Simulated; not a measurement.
The gradient vanishes at this geometry of [ZrH2Cl]+ (point group C2v).

```xyz
4

Zr     0.0623     0.1079     0.0000
H      1.8752     0.0822     0.0000
H     -0.8664     1.6651     0.0000
Cl    -1.0711    -1.8552     0.0000
```
Charge +1, spin multiplicity 1.

Problem. A frequency calculation with PBE/def2-TZVP with def2 ECPs, restricted as run follows. What does it show?

Solution. First-order saddle, 477i cm⁻¹. Modes (cm⁻¹): 477i, 395, 444, 803, 1759, 1770. The lowest imaginary mode moves mainly H2, H3. Stepping along it and relaxing lowers the energy by 45.8 kJ/mol: the bonds are kept, in a shape that is pyramidal, angles summing to 299° (that point against this one: sorted bond angles differing by up to 22°), and the point group is then Cs (minimum).
